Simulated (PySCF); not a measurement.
## Electron correlation in At⁺ (astatine, charge +1)

[Xe] 4f14 5d10 6s2 6p4, high-spin 3P determinant. Calculation: PySCF 2.14, in def2-TZVPPD with the def2 core potential (60 electrons); scalar relativity through the core potential. Frozen: nothing; 24 electrons correlated.

MP2 pair energies summed by pair of shells (mhartree):

| pair | energy | share (%) |
| --- | --- | --- |
| 5d-5d | -254.29 | 45.0 |
| 5d-6p | -78.99 | 14.0 |
| 5d-6s | -56.93 | 10.1 |
| 5p-5d | -48.17 | 8.5 |
| 6p-6p | -35.71 | 6.3 |
| 6s-6p | -33.94 | 6.0 |
| 5p-5p | -20.31 | 3.6 |
| 5s-5d | -9.83 | 1.7 |
| 5p-6s | -6.64 | 1.2 |
| 5p-6p | -6.07 | 1.1 |
| 6s-6s | -5.94 | 1.1 |
| 5s-5p | -5.69 | 1.0 |
| 5s-5s | -1.49 | 0.3 |
| 5s-6p | -0.45 | 0.1 |
| 5s-6s | -0.43 | 0.1 |

Total MP2 correlation energy: -564.90 mhartree.

Same-spin part -209.14 and opposite-spin part -355.76 mhartree; SCS-MP2 scales them by 1/3 and 6/5 to -496.62 mhartree.

The basis has no tight functions for the innermost shells, so their pair energies are far from complete.

This basis was not built for core-valence correlation, so the inner-shell part is incomplete.

Spin-orbit coupling is strong in this species, so the high-spin LS determinant is a model state.
